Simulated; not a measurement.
Two isomers of C2H6OSi2: A = `O=C1C[SiH]1[SiH3]`, B = `O=C=C([SiH3])[SiH3]`.

Computed with an electronic-structure code on PBE0-D4/def2-TZVP structures; ΔE is electronic, products minus reactants. CCSD(T)/CBS adds triple-zeta CCSD(T) − MP2 to the extrapolated MP2 energy (def2 sets, frozen cores). Functionals use def2-TZVPP. B3LYP here is the variant with VWN-RPA as its local correlation; programs differ in this.

A:

```xyz
11

O     0.069    2.372   -1.735
C    -0.138    1.587   -0.865
C    -1.310    1.039   -0.119
Si    0.377    0.446    0.553
Si    0.917   -1.792    0.224
H    -1.890    0.300   -0.674
H    -1.941    1.761    0.398
H     0.839    1.099    1.804
H     0.315   -2.210   -1.069
H     2.392   -1.961    0.167
H     0.370   -2.641    1.316
```

B:

```xyz
11

O     1.0597   -2.6529    0.4562
C     0.6358   -1.5930    0.2739
C     0.1580   -0.3972    0.0682
Si    1.3348    1.0351    0.0713
Si   -1.6645   -0.2097   -0.2132
H     1.2862    1.7323   -1.2400
H     0.9469    2.0059    1.1272
H     2.7102    0.5385    0.3258
H    -1.9097    0.4096   -1.5413
H    -2.3093   -1.5453   -0.1547
H    -2.2482    0.6768    0.8267
```

**Question.** Which is lower in electronic energy at CCSD(T)/CBS, and by how much? (Best estimate.)

**Answer.** Computed: B, by 37.9 kcal/mol.

**Question.** Give E(B) − E(A) in kcal/mol with CCSD/def2-TZVPP, PBE-D4, r2SCAN-D4, B2PLYP, MP2/def2-TZVPP, ωB97M-V, B3LYP. (Best estimate.)

**Answer.** Computed: CCSD/def2-TZVPP -39.5, PBE-D4 -31.2, r2SCAN-D4 -36.6, B2PLYP -40.5, MP2/def2-TZVPP -42.8, ωB97M-V -38.9, B3LYP -38.5. None reverses the order clearly.

Largest T1 diagnostic: 0.017.

From PBE to PBE0 (25 % exact exchange), in def2-TZVPP and without D4, E(B) − E(A) moves by −2.7 kcal/mol. In def2-TZVPP, CCSD(T) changes the Hartree–Fock value by +10.5 kcal/mol (the triples alone add +0.8 kcal/mol) and MP2 changes it by +6.4 kcal/mol.

Wall times of runs on species here (11 atoms): PBE-D4/def2-TZVPP single point (2 runs), 3 to 3.1 s each; PBE0-D4/def2-TZVPP single point (2 runs), 3.5 to 3.8 s each; B97M-V/def2-TZVPP single point, 11 s; wB97M-V/def2-TZVPP single point (2 runs), 11 to 14 s each; CCSD(T)/def2-TZVPP single point (2 runs), 2.2 to 2.7 min each; PBE0-D4/def2-TZVP vibrational analysis, 2.8 min. They ran on 4 threads of Arm Neoverse V1 or Arm Neoverse V2 (where recorded). Some hosts were shared, so the times are rough. The program was a development build.
